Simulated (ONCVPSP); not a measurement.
What one change does to a pseudopotential (actinium, ONCV)

```
Element                 : Ac (Z = 89)
Generator               : ONCVPSP 4.0.1
Type                    : optimised norm-conserving Vanderbilt (ONCV)
Functional              : LDA (Perdew-Zunger)
Relativity              : scalar-relativistic
Frozen core             : [Xe] 4f14 5d10
Valence charge          : 11
Reference configuration : 6s2 6p6 6d1 7s2
Partial waves           : 6s+7s: rc 2.30 bohr, ncon 4, nbas 8, qcut 4.2 1/bohr, 2 projectors; 6p: rc 2.80 bohr, ncon 3, nbas 7, qcut 3.9 1/bohr, 2 projectors, debl 0.5 Ha; 6d: rc 3.15 bohr, ncon 4, nbas 9, qcut 3.1 1/bohr, 2 projectors, debl 0.9 Ha; f scattering state at 0.21 Ha: rc 2.95 bohr, ncon 4, nbas 7, qcut 4.3 1/bohr, 1 projector
Local potential         : polynomial inside 1.90 bohr (lpopt 5, dvloc0 0 Ha)
Core correction         : polynomial model core, fcfact 0.2
```

In the p channel the program set the typed energies aside and used -0.744, 0.250 Ha. In the f channel the program set the typed energies aside and used -0.004 Ha.

Change: local potential polynomial inside 1.90 bohr (lpopt 5, dvloc0 8 Ha).

Cutoffs: the cutoffs (Ha) at which the residual kinetic energy of the hardest occupied pseudo-wave falls to 1 and 0.1 mHa per electron; they do not see the model core or the augmentation charge, which bear on the density cutoff. Errors are all-electron minus pseudo energies relative to the spin-unpolarised reference configuration.

**Question.** Predict the effect on cutoff, ghosts and configuration errors.

**Answer.** The potential gets neither clearly harder nor softer (7.8 Ha and 19 Ha → 7.8 Ha and 19 Ha); a bound ghost appears in d, which as a rule spoils a file; the lowest positive-energy flag moves from s at 51.9 eV to none; the errors of the 3 common tests hardly move; the range in which the s phases agree widens (upper end 1.3 → 4.8). In the separable form a ghost depends on how the local part lies against the semilocal potential of the channel, so the choice of the local part can create or remove one.

```tsv
quantity	base	changed
cutoff, loose	7.8 Ha	7.8 Ha
cutoff, tight	19 Ha	19 Ha
bound ghosts	none	d
GHOST(+) flags under 300 eV	s at 51.9 eV	none
tests with a reliable result	3 of 4	3 of 4
error for 6s2 6p6 6d1 7s1, meV [ΔE 6.46 eV]	-2.4	-2.5
error for 6s2 6p6 6d1 7s0, meV [ΔE 17.99 eV]	-8.7	-8.8
error for 6s2 6p6 6d2 7s0, meV [ΔE 7.83 eV]	-15	-16
s: phases at 2.34 bohr within 0.05 rad from the reference energy up to (Ha; the scan ends near 5)	1.3	4.8
p: phases at 2.85 bohr within 0.05 rad from the reference energy up to (Ha; the scan ends near 5)	2.3	3.0
d: phases at 3.19 bohr within 0.05 rad from the reference energy up to (Ha; the scan ends near 5)	3.2	4.0
f: phases at 2.99 bohr within 0.05 rad from the reference energy up to (Ha; the scan ends near 5)	0.3	0.3
rms error of d²Exc/dni dnj with the model core, mHa	0.30	0.30
```

Base: The cutoffs count occupied waves only; projector 1 of the f channel, the hardest unoccupied one, needs 20 Ha at the loose tolerance. Changed file: The cutoffs count occupied waves only; projector 1 of the f channel, the hardest unoccupied one, needs 20 Ha at the loose tolerance. A true bound ghost makes a file unfit for plane-wave use even where its test errors are small: the radial tests pick states by their node count and pass the ghost by.

Timing: two timed runs behind this took 5.7 s of wall time each, on one thread (processor not recorded).
